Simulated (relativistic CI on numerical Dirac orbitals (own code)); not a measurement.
# Electric-dipole transitions in Cf XCII

These numbers are calculated, not measured: Dirac-Coulomb-Breit CI, KLI orbitals optimised for each configuration, QED by a radiative potential, unscaled Slater integrals (own radial code, finite nucleus).

Configuration list (outside the closed core 1s2): 2s2 2p3, 2s 2p4, 2p5, 2s2 2p2 3s, 2s2 2p2 3p, 2p4 3s, 2s2 2p2 3d, 2p4 3p, 2p4 3d, 2s 2p3 3s, 2s 2p3 3p, 2s 2p3 3d, 2s2 2p2 4s, 2s2 2p2 4p, 2s2 2p2 4d, 2s2 2p2 4f, 2s2 2p 3s2, 2s2 2p 3s 3p, 2s2 2p 3s 3d, 2s2 2p2 5s, 2s2 2p 3p2, 2s2 2p2 5p, 2s2 2p2 5d, 2s2 2p2 5f, 2s2 2p2 5g, 2s2 2p 3p 3d, 2s 2p3 4s, 2s 2p2 3s2, 2s2 2p 3d2, 2s 2p3 4p, 2s 2p3 4d, 2s 2p3 4f, 2s 2p2 3s 3p, 2s 2p2 3s 3d, 2s 2p2 3p2, 2s 2p2 3p 3d. Levels of other configurations are missing.

```csv
λ vac (nm),Lower,Upper,A (s⁻¹),log gf,S velocity/length
0.05473,2s2 2p3 2D°_5/2 [3],2s2 2p2 3d 2F_7/2 [144],4.85e+15,0.24,1.00
0.05493,2s2 2p3 2P°_3/2 [1],2s2 2p2 3d 2D_3/2 [51],5.74e+15,0.02,1.00
0.05494,2s2 2p3 2P°_3/2 [1],2s2 2p2 3d 2D_5/2 [50],6.45e+15,0.24,1.00
0.05496,2s 2p4 4P_5/2 [5],2s 2p3 3d 4D°_5/2 [196],5.52e+15,0.18,0.99
0.05498,2s 2p4 4P_5/2 [5],2s 2p3 3d 4F°_7/2 [194],4.26e+15,0.19,1.00
0.07069,2s 2p4 2D_5/2 [10],2s 2p3 3d 2F°_7/2 [266],4.89e+15,0.47,1.00
0.07082,2s2 2p3 2P°_3/2 [8],2s2 2p2 3d 2P_3/2 [187],6.59e+15,0.30,1.00
0.07083,2s2 2p3 2P°_3/2 [8],2s2 2p2 3d 2D_5/2 [186],5.70e+15,0.41,1.00
0.07087,2s2 2p3 4S°_3/2 [2],2s2 2p2 3d 2D_5/2 [60],3.44e+15,0.19,1.00
0.07089,2s2 2p3 2D°_5/2 [3],2s2 2p2 3d 2F_7/2 [61],7.49e+15,0.65,1.00
0.07102,2s 2p4 2D_3/2 [12],2s 2p3 3d 2D°_5/2 [279],5.65e+15,0.41,0.99
0.07111,2s2 2p3 2P°_3/2 [1],2s2 2p2 3d 2D_5/2 [19],4.77e+15,0.34,1.00
0.07111,2s 2p4 4P_5/2 [5],2s 2p3 3d 4D°_7/2 [82],6.42e+15,0.59,1.00
0.07113,2s 2p4 4P_5/2 [5],2s 2p3 3d 4D°_5/2 [81],3.61e+15,0.22,0.99
0.07114,2s 2p4 2D_5/2 [10],2s 2p3 3d 2D°_5/2 [257],5.46e+15,0.40,0.99
0.07119,2s 2p4 4P_3/2 [9],2s 2p3 3d 4D°_5/2 [246],5.08e+15,0.36,0.99
0.07124,2s 2p4 2P_3/2 [7],2s 2p3 3d 2D°_5/2 [86],6.77e+15,0.49,1.00
0.07136,2p5 2P°_3/2 [13],2p4 3d 2D_5/2 [313],6.06e+15,0.44,1.00
0.21405,2s2 2p2 3d 2G_9/2 [55],2s2 2p2 4f 2H°_11/2 [231],9.51e+14,0.89,1.00
0.21514,2s2 2p2 3d 2D_5/2 [19],2s2 2p2 4f 2F°_7/2 [79],9.22e+14,0.71,1.00
```

Terms are leading LS components. Brackets give the number of a level in order of energy, since labels repeat. The list gives strong lines, with weight on those to low levels, among the lowest 315 of 1461 levels, so that lines to higher ones, which can be the strongest, are missing. Levels whose partners in the same complex of configurations lie outside the list can be far off, and so can their lines. Rates are taken at the computed energies, electric ones in the length gauge. A velocity-to-length ratio far from 1 marks an uncertain rate.

At this charge energies of transitions that change n are usually good to better than 1 %, and those within a shell (Δn = 0) to a few per cent.

LS names give the leading component of a level, which can be under half, so a name can repeat, a term be missing and a line seem to break the LS rules.

Timing: the calculation behind this took 4.5 s of wall time on one thread (processor not recorded).
